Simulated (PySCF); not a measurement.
Dipole moment and polarisability of `[SiH3]c1ccccn1`

Species: C₅H₇NSi.
Atom-mapped SMILES: `[SiH3:1][c:2]1[cH:3][cH:4][cH:5][cH:6][n:7]1` (hydrogens: H8, H9, H10 on Si1; H11 on C3; H12 on C4; H13 on C5; H14 on C6)

Geometry (GFN2-xTB, Å), atoms numbered from 1 in this order:
```
atom  x, y, z in Å
Si1    2.4728   -0.2253    0.0222
C2     0.5853   -0.0906   -0.0026
C3    -0.1231    1.0972    0.1551
C4    -1.5072    1.0732    0.1221
C5    -2.1466   -0.1409   -0.0706
C6    -1.3591   -1.2735   -0.2202
N7    -0.0408   -1.2511   -0.1869
H8     2.9252   -0.7554   -1.2628
H9     3.0188    1.1203    0.2325
H10    2.8689   -1.1065    1.1192
H11    0.4118    2.0241    0.3024
H12   -2.0778    1.9836    0.2445
H13   -3.2235   -0.2069   -0.1036
H14   -1.8054   -2.2487   -0.3732
```

Level: PBE0/def2-SVPD (PySCF), static field, nuclei fixed, core orbitals frozen in the response. The polarisability tensor in these axes (au):

```
x   118.24  -0.31   1.26
y    -0.31  90.18   4.39
z     1.26   4.39  60.87
```

Problem. What are the eigenvalues, a third of the trace, and Δα (Δα² = ½Σ(αi − αj)² over the three pairs)?

Solution. Principal values 60.19, 90.83 and 118.27 au; mean 89.76 au = 13.30 Å³ = 14.80 × 10⁻⁴⁰ C²·m²/J; Δα = 50.32 au (56 % of the mean).

Problem. What is the dipole moment, and where does it point?

Solution. (-1.66, 1.63, 0.20) D, 2.34 D in size, pointing from the negative to the positive side. Measured along this direction, the outermost atoms are H8 and H10 at the negative end and H12 at the positive end.

Problem. What depolarisation ratio follows for Rayleigh scattering of linearly polarised light, taking the static tensor?

Solution. ρ = 3Δα²/(45ᾱ² + 4Δα²) = 7596.2/(362589 + 10128.3) = 0.0204.

Problem. How large is μ²/3kT at 298 K beside α?

Solution. In Gaussian units μ²/3kT = 44.20 Å³ against 13.30 Å³, a ratio of 3.32; the Debye molar polarisation (4π/3)N_A(α + μ²/3kT) is 145.1 cm³/mol, leaving out the vibrational part.

Problem. Form Σ f/ω² (atomic units) for the 8 lowest TDDFT singlets, given as eV and f, and set it beside the mean polarisability, which is this sum over all singlets: 4.46, 0.0039; 4.84, 0.0000; 5.53, 0.0704; 6.26, 0.0944; 6.72, 0.0033; 6.79, 0.0008; 7.11, 0.2375; 7.19, 0.0007.

Solution. They add up to 7.19 au, 8.0 % of the 89.76 au; the largest single term is 3.48 au, from the state at 7.11 eV. Terms in order: 0.15, 0.00, 1.71, 1.78, 0.05, 0.01, 3.48, 0.01 au. Higher excitations give the rest. The strengths listed sum to 0.411.

Isolated species at its GFN2-xTB geometry, gas phase.

The run behind these numbers computed excited states as well. On an Arm Neoverse V2 with one thread, shared host, this took 23 s wall.
